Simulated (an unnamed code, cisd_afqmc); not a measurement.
Species: N2H3, charge 0, doublet.
wB97X-D3(BJ)/def2-SVP geometry:
```xyz
5

N     -0.1962     0.6470     0.2497
N      0.2977    -0.6047    -0.2553
H     -0.0633     0.5428     1.2658
H     -0.8679    -0.3619     0.0481
H      0.2212    -0.4770    -1.2745
```
Charge 0, spin multiplicity 2.

Total energies in cc-pVDZ, 13 correlated electrons, 2 frozen orbitals. UHF or UKS for unpaired electrons; spin-orbit terms are left out. Cores are frozen in correlated methods. No relativity. AFQMC/CISD: phaseless, guided by CISD from CCSD amplitudes; bars are statistical, one sigma. Outlying blocks are dropped, and bars are widened where a walk drifts. Over all cases where full CI ran beside it in this data, AFQMC minus full CI had a median of +0.1 mEh and passed +0.4 mEh in a tenth of the cases. The UHF reference of H3N2 (saddle point or complex, doublet) is spin-contaminated (<S^2> up to 0.06 over the pure value in the sets run).

| method | program | energy (Eh) | minus AFQMC/CISD (mEh) |
|---|---|---|---|
| HF | unnamed code | -110.49321 | 370.5 ± 0.2 |
| MP2 | unnamed code | -110.82529 | 38.4 ± 0.2 |
| CCSD | unnamed code | -110.85127 | 12.4 ± 0.2 |
| CCSD(T) | unnamed code | -110.86236 | 1.3 ± 0.2 |
| AFQMC/CISD | cisd_afqmc | -110.8637 ± 0.0002 | 0.0 |

The unnamed code is a first-principles code.
